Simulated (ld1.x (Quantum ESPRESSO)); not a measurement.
**Cutoff test, fluorine (F), PAW**

```json
{"Element": "F", "Generator": "ld1.x (Quantum ESPRESSO) 7.5", "Type": "PAW", "Functional": "PBE", "Relativity": "scalar-relativistic", "Frozen core": "[He]", "Valence charge": "7", "Reference configuration": "2s2 2p4.5 (charge +0.5)", "Partial waves": "2s (bound): rcut 0.85, rcutus 0.90 bohr; 2s channel at -1.95 Ry: rcut 0.85, rcutus 0.90 bohr; 2p (bound): rcut 1.40, rcutus 1.50 bohr; 2p channel at -0.25 Ry: rcut 1.40, rcutus 1.50 bohr; 3d channel at 0.4 Ry: rcut 1.15, rcutus 1.30 bohr; 3d channel at 2.35 Ry: rcut 1.15, rcutus 1.30 bohr", "Local potential": "all-electron potential smoothed inside 1.45 bohr (lloc = -1)", "Core correction": "Bessel-smoothed model core inside 0.45 bohr", "Augmentation charge": "BESSEL, radius 0.65 bohr"}
```

The pseudo-atom Hamiltonian at the reference potential is diagonalised in spherical Bessel functions j_l(qr) that vanish at 20 bohr, with q² up to the cutoff. All-electron valence levels (Ry): 2s -2.8081, 2p -1.4136.

**Question.** How do the lowest levels (Ry) of each channel move with the cutoff, and are there ghosts?

**Answer.**

```json
{"cutoff (Ry)": "8", "s #1": "-2.5154", "p #1": "-0.7865", "p #2": "-0.0652", "d #1": "-0.0084", "f #1": "0.0431", "f #2": "0.1712", "Σ f·Δε (mRy)": "3407.8"}
{"cutoff (Ry)": "12", "s #1": "-2.6940", "p #1": "-1.1071", "p #2": "-0.0756", "d #1": "-0.0084", "f #1": "0.0431", "f #2": "0.1712", "Σ f·Δε (mRy)": "1608.0"}
{"cutoff (Ry)": "21", "s #1": "-2.7912", "p #1": "-1.3706", "p #2": "-0.0846", "d #1": "-0.0085", "f #1": "0.0431", "f #2": "0.1712", "Σ f·Δε (mRy)": "227.7"}
{"cutoff (Ry)": "30", "s #1": "-2.8037", "p #1": "-1.4110", "p #2": "-0.0868", "d #1": "-0.0085", "f #1": "0.0431", "f #2": "0.1712", "Σ f·Δε (mRy)": "21.2"}
{"cutoff (Ry)": "40", "s #1": "-2.8069", "p #1": "-1.4133", "p #2": "-0.0872", "d #1": "-0.0085", "f #1": "0.0431", "f #2": "0.1712", "Σ f·Δε (mRy)": "4.5"}
{"cutoff (Ry)": "50", "s #1": "-2.8076", "p #1": "-1.4134", "p #2": "-0.0872", "d #1": "-0.0085", "f #1": "0.0431", "f #2": "0.1712", "Σ f·Δε (mRy)": "2.5"}
{"cutoff (Ry)": "70", "s #1": "-2.8081", "p #1": "-1.4136", "p #2": "-0.0872", "d #1": "-0.0085", "f #1": "0.0431", "f #2": "0.1712", "Σ f·Δε (mRy)": "0.5"}
{"cutoff (Ry)": "90", "s #1": "-2.8082", "p #1": "-1.4136", "p #2": "-0.0873", "d #1": "-0.0085", "f #1": "0.0431", "f #2": "0.1712", "Σ f·Δε (mRy)": "0.3"}
{"cutoff (Ry)": "400", "s #1": "-2.8083", "p #1": "-1.4137", "p #2": "-0.0873", "d #1": "-0.0085", "f #1": "0.0431", "f #2": "0.1712", "Σ f·Δε (mRy)": "0.0"}
```

Result: no extra level below or beside the all-electron valence levels (s, p, d, f tested); 10 mRy is reached at 35 Ry and 1 mRy at 70 Ry.

The run behind this took 1.1 s of wall time on one thread (processor not recorded).
